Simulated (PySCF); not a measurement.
The calculation used core-valence-separated Tamm–Dancoff BHandHLYP/aug-pcX-1 (pcseg-1 on H, def2-SVPD on Si) in PySCF, non-relativistic, gas phase, PBE0-D3(BJ)/def2-SVP geometry. BHandHLYP without relativity tends to put these K edges a few eV too low, so spacings mean more than positions.

Main lines of an unknown, eV (oscillator strength): C K: 285.4 (0.032), 286.0 (0.022), 286.2 (0.096), 286.2 (0.094), 286.9 (0.016). Listed: the first five lines at most of each edge with a tenth or more of its strongest line's intensity; roots within 0.03 eV on the same or equivalent atoms are summed. Only the lowest roots were sought, and the top ones are left out.

Problem. Which candidate gives them?
A. `CC(C)(C)[SiH3]`
B. `CCC[SiH2]C`

Solution. A. 

- `CC(C)(C)[SiH3]`: C K: 285.4 (0.032), 286.0 (0.022), 286.2 (0.096), 286.2 (0.094), 286.9 (0.016). First C line listed at 285.4 eV, hole on the methyl carbon.
- `CCC[SiH2]C`: C K: 285.2 (0.009), 285.2 (0.014), 285.7 (0.014), 285.7 (0.027), 285.8 (0.030). First C line listed at 285.2 eV, hole on the methyl carbon.

One conformer each; other structures than these candidates weren't tested.

Of two timed runs behind this (inputs of 17 atoms), the shorter took 15 s of wall time and the longer 24 s, on one thread of Intel Xeon Platinum 8488C (where recorded). Some hosts were shared, so the times are rough.
